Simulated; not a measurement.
Species: the thallium ion Tl2+. Configuration: [Xe] 4f14 5d10 6s1. Method: Dirac Kohn-Sham, PBE, spin-unpolarised, spherical densities, finite nucleus; Fermi nuclear charge, rms radius 5.4759 fm; computed with a radial shooting solver on a logarithmic mesh with Libxc functionals.

Normalised radial functions P(r) = r R(r) (large component), r in bohr:

```
   r/bohr * 4f7/2, o 5d5/2 (the largest magnitude, 1.49, reaches the edge; | marks zero, & curves that meet)
  0.00155                             &
 0.002445                             &
 0.003888                             &
 0.006135                             &
 0.009757                             &
  0.01539                             &
  0.02448                             *o
  0.03863                             * o
  0.06143                             |*  o
  0.09693                             |    *o
   0.1542                             |  o        *
   0.2432                        o    |                      *
   0.3868                     o       |                          *
   0.6103                             |   o              *
   0.9707                             |      *        o
    1.531                             |*            o
    2.436                             *     o
    3.843                             *o
    6.112                             &
    9.643                             &
```

4f7/2: eigenvalue -129.54 eV, 0 radial nodes, <r> = 0.471 bohr, 90 % of the charge inside 0.751 bohr. 5d5/2: eigenvalue -32.260 eV, 2 radial nodes at r = 0.188, 0.541 bohr, <r> = 1.38 bohr, 90 % of the charge inside 2.11 bohr.

Cost: the run behind this needed 0.24 s (wall time) on one thread (processor not recorded).
